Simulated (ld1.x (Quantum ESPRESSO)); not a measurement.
# PBE TM dataset for Ta, fully relativistic all-electron reference.

| Property | Result |
| --- | --- |
| Element | Ta (Z = 73) |
| Generator | ld1.x (Quantum ESPRESSO) 7.5 |
| Type | norm-conserving Troullier–Martins (Kleinman–Bylander form) |
| Functional | PBE |
| Relativity | fully relativistic |
| Frozen core | [Xe] 4f14 |
| Valence charge | 5 |
| Reference configuration | 5d3 6s1 6p0 (charge +1) |
| Partial waves | 6p (bound, empty): rc 3.65 bohr; 5d (bound): rc 2.25 bohr; 6s (bound): rc 2.10 bohr |
| Local potential | the s channel |
| Core correction | Bessel-smoothed model core, default radius (core density twice the valence density) |

Open shells are filled in proportion to 2j + 1 (rel_dist='average').

All-electron outer shells of the reference configuration (PBE, scalar-relativistic, ld1.x):

```
shell  level (eV)  outermost node (bohr)  outermost maximum (bohr)
   4f      -31.91                      –                      0.44
   6s      -11.62                   1.32                      2.68
   5d      -10.49                   0.65                      1.56
   6p       -6.61                   1.58                      3.48
```

Does the generator finish with these settings?

Yes, a potential is produced and its reference levels are reproduced.

Estimate the cutoffs (Ry, on a coarse ladder) from which the occupation-weighted sum of valence levels, in a spherical-Bessel basis at the reference potential, stays within 10 and 1 mRy of its value at 400 Ry.

30 Ry and 35 Ry.

What does a ghost test show?

No extra level below or beside the all-electron valence levels (p1/2, p3/2, d3/2, d5/2, s, f tested).

Tests: 5d3 6s2 6p0; 5d3 6s0 6p0; 5d2 6s0 6p0; 5d3.5 6s1.5 6p0; 5d4 6s0 6p0; 5d2 6s2 6p0; 5d3 6s0 6p2. Which has the largest error in its energy relative to the reference configuration, and how large is it?

5d2 6s0 6p0, with -218 meV (all-electron minus pseudo) on +38.57 eV.

The run behind this took 1.8 s (wall time) on one thread (processor not recorded).
